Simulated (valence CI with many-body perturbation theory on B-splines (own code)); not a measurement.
**Db XCII: electric-dipole lines**

Level of theory: configuration interaction combined with many-body perturbation theory (CI+MBPT): four valence electrons over a frozen Dirac-Fock core [Ne], radial functions for each j: 11 s, 11 p, 9 d, 7 f, 5 g, 2 h, 1 i, with the one-electron correlation potential Σ1 (screened to all orders), the two-electron term Σ2, the three-electron term Σ3, Breit, model QED; selected single and double excitations, second order for the rest (own B-spline code, finite nucleus).

No measured spectrum was set against this ion. As an estimate, large intervals hold to a few tenths of a per cent, small ones and those within an open d or f shell to about a per cent.

Lines 151 to 200 of 275 in falling wavelength, among levels below 5444.3 eV, chosen from the strongest by gf and those to the six lowest levels. Wavelengths and rates use the calculated energies. Electric multipoles are in the length gauge, E1 and E2 with the static RPA response of the core. Weak lines are less certain than strong ones. Lines between different terms over intervals too small for the method are left out, as are lines whose strength nearly cancels. The highest levels of a list are the least certain.

Levels are named by their leading jj configuration (3d3/2^4 stands for four electrons in 3d with j = 3/2), which in mixed levels can hold well under half, so a name can repeat and another be missing. Letters in brackets count levels of one name in rising energy.

| λ vac (nm) | Upper | Lower | A (s⁻¹) | log gf | Branch % |
| --- | --- | --- | --- | --- | --- |
| 0.5123 | (3s 3p1/2 3p3/2^2) J=2 [b] | (3s^2 3p1/2 3p3/2) J=1 | 4.88e+12 | -1.02 | 17.3 |
| 0.5118 | (3p1/2^2 3p3/2 3d3/2) J=2 | (3s 3p1/2^2 3d3/2) J=1 | 2.87e+13 | -0.25 | 98.6 |
| 0.5117 | (3p1/2^2 3p3/2^2) J=0 | (3s 3p1/2^2 3p3/2) J=1 | 2.18e+13 | -1.07 | 97.7 |
| 0.5112 | (3s 3p1/2 3p3/2 3d5/2) J=3 [d] | (3s^2 3p1/2 3d5/2) J=3 | 2.10e+13 | -0.24 | 37.4 |
| 0.5111 | (3s 3p1/2 3p3/2 3d3/2) J=3 [b] | (3s^2 3p1/2 3d3/2) J=2 | 2.49e+13 | -0.17 | 33.3 |
| 0.5111 | (3s 3p1/2 3p3/2^2) J=1 [a] | (3s^2 3p1/2 3p3/2) J=1 | 1.80e+13 | -0.67 | 98.7 |
| 0.5108 | (3s 3p1/2 3p3/2 3d5/2) J=2 [c] | (3s^2 3p1/2 3d5/2) J=2 | 6.08e+12 | -0.92 | 57.6 |
| 0.5102 | (3s 3p1/2 3p3/2 3d5/2) J=3 [d] | (3s^2 3p1/2 3d5/2) J=2 | 3.24e+13 | -0.05 | 57.7 |
| 0.5102 | (3s 3p1/2 3p3/2 3d3/2) J=2 [b] | (3s 3p1/2^2 3p3/2) J=2 | 1.89e+12 | -1.43 | 9.6 |
| 0.5101 | (3p1/2^2 3p3/2 3d3/2) J=1 | (3s 3p1/2^2 3d3/2) J=1 | 7.59e+12 | -1.05 | 46.7 |
| 0.5101 | (3s 3p1/2 3p3/2 3d5/2) J=1 [c] | (3s^2 3p1/2 3d5/2) J=2 | 4.12e+12 | -1.32 | 61.9 |
| 0.5093 | (3s 3p1/2 3p3/2 3d3/2) J=1 [b] | (3s^2 3p1/2 3d3/2) J=2 | 2.22e+13 | -0.59 | 27.9 |
| 0.5089 | (3p1/2^2 3p3/2 3d3/2) J=3 | (3s 3p1/2^2 3d3/2) J=2 | 7.84e+13 | 0.33 | 99.4 |
| 0.5087 | (3s 3p1/2 3p3/2 3d3/2) J=3 [c] | (3s^2 3p1/2 3d3/2) J=2 | 5.96e+13 | 0.21 | 76.1 |
| 0.5084 | (3s 3p1/2 3p3/2 3d3/2) J=1 [b] | (3s 3p1/2^2 3p3/2) J=1 | 3.82e+12 | -1.35 | 4.8 |
| 0.5083 | (3s 3p1/2 3p3/2^2) J=1 [b] | (3s^2 3p1/2 3p3/2) J=2 | 8.00e+13 | -0.03 | 81.2 |
| 0.5083 | (3s 3p1/2 3p3/2 3d3/2) J=1 [c] | (3s^2 3p1/2 3d3/2) J=2 | 6.79e+13 | -0.10 | 81.3 |
| 0.5073 | (3s 3p1/2 3p3/2 3d3/2) J=1 [c] | (3s 3p1/2^2 3p3/2) J=1 | 1.40e+11 | -2.79 | 0.2 |
| 0.5073 | (3s 3p1/2 3p3/2 3d5/2) J=2 [d] | (3s^2 3p1/2 3d5/2) J=3 | 6.37e+13 | 0.09 | 75.6 |
| 0.5070 | (3s 3p1/2 3p3/2 3d3/2) J=2 [c] | (3s 3p1/2^2 3p3/2) J=2 | 7.15e+12 | -0.86 | 23.5 |
| 0.5065 | (3s 3p1/2 3p3/2 3d3/2) J=2 [d] | (3s^2 3p1/2 3d3/2) J=2 | 2.16e+13 | -0.38 | 18.4 |
| 0.5064 | (3s 3p1/2 3p3/2 3d5/2) J=2 [d] | (3s^2 3p1/2 3d5/2) J=2 | 1.72e+13 | -0.48 | 20.4 |
| 0.5057 | (3s 3p1/2 3p3/2^2) J=1 [b] | (3s^2 3p1/2 3p3/2) J=1 | 1.84e+13 | -0.67 | 18.7 |
| 0.5056 | (3s 3p1/2 3p3/2 3d3/2) J=2 [d] | (3s 3p1/2^2 3p3/2) J=1 | 4.47e+12 | -1.07 | 3.8 |
| 0.5052 | (3s 3p1/2 3p3/2 3d3/2) J=2 [f] | (3s^2 3p1/2 3d3/2) J=1 | 1.73e+14 | 0.52 | 74.5 |
| 0.5035 | (3s 3p1/2 3p3/2 3d3/2) J=3 [b] | (3s 3p1/2^2 3p3/2) J=2 | 4.97e+13 | 0.12 | 66.5 |
| 0.5030 | (3s^2 3p3/2 3d3/2) J=3 | (3s^2 3p1/2 3p3/2) J=2 | 6.52e+13 | 0.24 | 99.9 |
| 0.5017 | (3s 3p1/2 3p3/2 3d3/2) J=1 [b] | (3s 3p1/2^2 3p3/2) J=2 | 5.32e+13 | -0.22 | 66.9 |
| 0.5011 | (3s 3p1/2 3p3/2 3d3/2) J=3 [c] | (3s 3p1/2^2 3p3/2) J=2 | 1.85e+13 | -0.31 | 23.6 |
| 0.5007 | (3s 3p1/2 3p3/2 3d3/2) J=1 [c] | (3s 3p1/2^2 3p3/2) J=2 | 1.53e+13 | -0.76 | 18.3 |
| 0.5006 | (3s 3p1/2 3d3/2^2) J=1 [a] | (3s 3p1/2^2 3d3/2) J=2 | 4.79e+13 | -0.27 | 52.4 |
| 0.5002 | (3s^2 3d3/2 3d5/2) J=3 | (3s^2 3p1/2 3d5/2) J=3 | 8.94e+13 | 0.37 | 66.6 |
| 0.5002 | (3s 3p1/2 3p3/2 3d3/2) J=2 [e] | (3s^2 3p1/2 3d3/2) J=2 | 4.61e+13 | -0.06 | 29.7 |
| 0.4993 | (3s^2 3d3/2 3d5/2) J=3 | (3s^2 3p1/2 3d5/2) J=2 | 4.25e+13 | 0.05 | 31.6 |
| 0.4993 | (3s 3p1/2 3p3/2 3d3/2) J=2 [e] | (3s 3p1/2^2 3p3/2) J=1 | 3.76e+13 | -0.15 | 24.2 |
| 0.4990 | (3s 3p1/2 3p3/2 3d3/2) J=2 [d] | (3s 3p1/2^2 3p3/2) J=2 | 8.31e+13 | 0.19 | 71.0 |
| 0.4988 | (3s^2 3p3/2 3d3/2) J=1 | (3s^2 3p1/2 3p3/2) J=2 | 8.17e+12 | -1.04 | 5.7 |
| 0.4985 | (3s 3p1/2 3p3/2 3d3/2) J=1 [d] | (3s^2 3p1/2 3d3/2) J=2 | 1.06e+12 | -1.92 | 0.7 |
| 0.4982 | (3s^2 3d3/2 3d5/2) J=4 | (3s^2 3p1/2 3d5/2) J=3 | 1.10e+14 | 0.57 | 98.2 |
| 0.4981 | (3s^2 3p3/2 3d3/2) J=2 | (3s^2 3p1/2 3p3/2) J=2 | 1.29e+14 | 0.38 | 75.7 |
| 0.4981 | (3s 3p1/2 3d3/2^2) J=1 [a] | (3s 3p1/2^2 3d3/2) J=1 | 4.34e+13 | -0.32 | 47.5 |
| 0.4979 | (3s 3p1/2 3d3/2^2) J=1 [b] | (3s 3p1/2^2 3d3/2) J=2 | 1.83e+13 | -0.69 | 15.0 |
| 0.4976 | (3s 3p1/2 3p3/2 3d3/2) J=1 [d] | (3s 3p1/2^2 3p3/2) J=1 | 1.48e+14 | 0.22 | 92.5 |
| 0.4975 | (3s^2 3d3/2 3d5/2) J=2 | (3s^2 3p1/2 3d5/2) J=3 | 3.16e+13 | -0.23 | 23.3 |
| 0.4974 | (3s 3p1/2 3d3/2^2) J=0 | (3s 3p1/2^2 3d3/2) J=1 | 1.17e+14 | -0.36 | 99.9 |
| 0.4973 | (3s^2 3d3/2^2) J=0 [b] | (3s^2 3p1/2 3d3/2) J=1 | 2.54e+14 | -0.03 | 99.5 |
| 0.4967 | (3s 3p1/2 3d3/2^2) J=2 [b] | (3s 3p1/2^2 3d3/2) J=2 | 1.29e+14 | 0.38 | 82.0 |
| 0.4967 | (3s^2 3d3/2 3d5/2) J=2 | (3s^2 3p1/2 3d5/2) J=2 | 1.01e+14 | 0.27 | 74.7 |
| 0.4965 | (3s^2 3d3/2^2) J=0 [a] | (3s 3p1/2^2 3p3/2) J=1 | 1.04e+14 | -0.42 | 82.2 |
| 0.4964 | (3s^2 3p3/2 3d3/2) J=0 | (3s^2 3p1/2 3p3/2) J=1 | 1.08e+14 | -0.40 | 99.9 |

The run behind this took 3.6 min on one thread of Arm Neoverse V1. The host was shared with other jobs, which can slow a run.
